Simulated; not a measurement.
The numbers below are computed, except where a source is named.
Polarisability of the fermium ion Fm3+, [Rn] 5f11, at imaginary frequency. Code: a radial shooting solver on a logarithmic mesh with Libxc functionals. Model: scalar-relativistic Kohn-Sham, LDA (Slater exchange, Perdew-Wang correlation), spin-polarised, spherical densities, finite nucleus; open shells are filled with parallel spins first (spin-orbit coupling, left out, can overturn this in heavy ions); Fermi nuclear charge, rms radius 5.89 fm (estimated from 0.836 A^(1/3) + 0.57 fm). Response by self-consistent Sternheimer equations with the Hartree and adiabatic LDA kernel, the relativistic mass of each level held fixed and spin-orbit coupling left out.

| w (hartree) | alpha1(iw) (bohr^3) |
|---|---|
| 0.00266 | 6.892 |
| 0.0143 | 6.891 |
| 0.0360 | 6.881 |
| 0.0697 | 6.851 |
| 0.118 | 6.778 |
| 0.186 | 6.627 |
| 0.280 | 6.354 |
| 0.413 | 5.920 |
| 0.605 | 5.297 |
| 0.892 | 4.460 |
| 1.35 | 3.413 |
| 2.12 | 2.272 |
| 3.59 | 1.244 |
| 6.94 | 0.4999 |
| 17.5 | 0.1145 |

Static values: alpha1 = 6.892 bohr^3 (1.021 angstrom^3; uncoupled 15.17). C6 = 48.50, triple-dipole C9 = 226.5 atomic units. One-pole (London) frequency 4 C6 / (3 alpha1^2) = 1.361 hartree, against 1.257 for minus the highest occupied eigenvalue.

The run behind this took 3.7 s on one thread (processor not recorded).
